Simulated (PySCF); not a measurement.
CH3Mg, doublet, at a GFN2-xTB geometry (such geometries of metal compounds can be far from the true shape) (the spin is typed, not shown lowest); HF/cc-pVDZ (PySCF).

A correct input:

Input for PySCF:
```python
from pyscf import gto, scf

mol = gto.Mole()
mol.atom = '''
    Mg   -0.700419   -0.423454   -0.556852
    C     0.841486    0.508739    0.669003
    H     1.390797   -0.243239    1.246445
    H     0.402423    1.222356    1.375140
    H     1.562897    1.049899    0.046616
'''
mol.basis = 'cc-pvdz'
mol.charge = 0
mol.spin = 1
mol.verbose = 4
mol.build()

mf = scf.UHF(mol)
mf.kernel()
mf.analyze()
```

It converges to -239.19111 Eh.

Edit:
```diff
 mol.spin = 1
+mol.max_memory = 4
 mol.build()
```

Q: What happens when this is run?

A: max_memory was typed in GB, but PySCF reads MB. The program accepts it and gives the same energy as the correct input, -239.19111 Eh, so here the slip does no harm.

Edit:
```diff
 mol.basis = 'cc-pvdz'
-mol.charge = 0
+mol.charge = 1
 mol.spin = 1
```

Q: Predict the outcome of the edited job.

A: The charge was typed as 1. The program stops before any SCF cycle: `RuntimeError: Electron number 20 and spin 1 are not consistent`.

Edit:
```diff
 mol.atom = '''
-    Mg   -0.700419   -0.423454   -0.556852
-    C     0.841486    0.508739    0.669003
-    H     1.390797   -0.243239    1.246445
-    H     0.402423    1.222356    1.375140
-    H     1.562897    1.049899    0.046616
+Mg    0.14762854    0.08925217    0.11736855
+C     0.84148593    0.50873938    0.66900334
+H     1.39079728   -0.24323880    1.24644507
+H     0.40242325    1.22235601    1.37513956
+H     1.56289657    1.04989940    0.04661630
 '''
```

Q: Predict the outcome of the edited job.

A: Atom 1 was placed far too close to atom 2. The run ends without an error, but with the wrong result: -237.82178 Eh against -239.19111 Eh for the correct input (859.3 kcal/mol). The sign is the nuclear repulsion, 59.57 Eh in place of 33.96 Eh; <S^2> is 0.765 in both runs and gives no warning.

Edit:
```diff
 mol.atom = '''
-    Mg   -0.700419   -0.423454   -0.556852
-    C     0.841486    0.508739    0.669003
-    H     1.390797   -0.243239    1.246445
-    H     0.402423    1.222356    1.375140
-    H     1.562897    1.049899    0.046616
+Mg   -0.70041939   -0.42345441   -0.55685175
+C     0.84148593    0.50873938
+H     1.39079728   -0.24323880    1.24644507
+H     0.40242325    1.22235601    1.37513956
+H     1.56289657    1.04989940    0.04661630
 '''
```

Q: What does the program do after this edit?

A: The z coordinate of atom 2 was lost. The program stops before any SCF cycle: `ValueError: Coordinates error in C     0.84148593    0.50873938`.
